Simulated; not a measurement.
Correlation energies from several functionals, in hartree. Species: Th29+ [Kr] 4d10 4f14 5s1; Lu2+ [Xe] 4f14 6s1. Method: non-relativistic Kohn-Sham, exchange-only PBE, spin-polarised, spherical densities, point nucleus; computed with a radial shooting solver on a logarithmic mesh with Libxc functionals. Every spin shell is full or empty, so the densities are truly spherical. Functionals are evaluated on that one density, not self-consistently.

| functional | Th29+ | Lu2+ |
|---|---|---|
| PW92 | -7.3617 | -7.1375 |
| VWN5 | -7.3887 | -7.1675 |
| Wigner | -3.3648 | -3.7150 |
| Chachiyo | -7.3055 | -7.0571 |
| PBEsol | -4.5853 | -4.6452 |
| LYP | -3.5437 | -3.7333 |
| P86 | -4.7203 | -4.6591 |
| PW91 | -4.4523 | -4.4496 |
| OP (B88) | -3.5171 | -3.6524 |
| TPSS | -4.0895 | -4.1361 |
| revTPSS | -4.1103 | -4.1720 |
| r2SCAN | -4.0920 | -4.2172 |
| B95 | -5.3750 | -5.1464 |

Cost: of two timed runs behind this, the shorter needed 0.2 s of wall time and the longer 0.27 s, on one thread (processor not recorded).
